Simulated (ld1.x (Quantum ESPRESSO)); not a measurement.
Wu–Cohen PAW dataset for polonium (Po), scalar-relativistic all-electron reference.

- Element: Po
- Generator: ld1.x (Quantum ESPRESSO) 7.5
- Type: PAW
- Functional: Wu–Cohen
- Relativity: scalar-relativistic
- Frozen core: [Xe] 4f14
- Valence charge: 16
- Reference configuration: 5d10 6s2 6p4
- Partial waves: 6s (bound): rcut 1.85, rcutus 2.05 bohr; 6s channel at 4.1 Ry: rcut 1.85, rcutus 2.05 bohr; 6p (bound): rcut 2.25, rcutus 2.55 bohr; 6p channel at 0.25 Ry: rcut 2.25, rcutus 2.55 bohr; 5d (bound): rcut 1.90, rcutus 2.05 bohr; 5d channel at -1.75 Ry: rcut 1.90, rcutus 2.05 bohr
- Local potential: all-electron potential smoothed inside 1.55 bohr (lloc = -2)
- Core correction: Bessel-smoothed model core inside 1.25 bohr
- Augmentation charge: BESSEL, radius 1.85 bohr

All-electron outer shells of the reference configuration (Wu–Cohen, scalar-relativistic, ld1.x):

| shell | level (eV) | outermost node (bohr) | outermost maximum (bohr) |
| --- | --- | --- | --- |
| 5s | -171.91 | 0.43 | 0.76 |
| 5p | -106.13 | 0.47 | 0.83 |
| 5d | -33.17 | 0.50 | 0.99 |
| 6s | -16.97 | 0.96 | 1.79 |
| 6p | -5.65 | 1.11 | 2.30 |

Problem. Estimate the cutoffs (Ry, on a coarse ladder) from which the occupation-weighted sum of valence levels, in a spherical-Bessel basis at the reference potential, stays within 10 and 1 mRy of its value at 400 Ry.

Solution. 30 Ry and 45 Ry.

Problem. What does a ghost test show?

Solution. No extra level below or beside the all-electron valence levels (s, p, d, f tested).

Problem. Is the overlap operator S = 1 + Σ q|β⟩⟨β| positive definite (Bessel basis up to 400 Ry)?

Solution. Yes: its lowest eigenvalue is 0.23 (d channel).

Problem. Which valence shell sets the plane-wave cutoff?

Solution. 5d: its level needs 30 Ry to come within 1 mRy, against 10 Ry for 6s.

Problem. Tests: 5d10 6s2 6p3; 5d10 6s2 6p2; 5d10 6s2 6p1; 5d10 6s1 6p5; 5d9 6s2 6p5; 5d10 6s2 6p4.3; 5d10 6s2 6p0. Which has the largest error in its energy relative to the reference configuration, and how large is it?

Solution. 5d9 6s2 6p5, with +55 meV (all-electron minus pseudo) on +29.28 eV.

The calculation behind this took 1.9 s of wall time on one thread (processor not recorded).
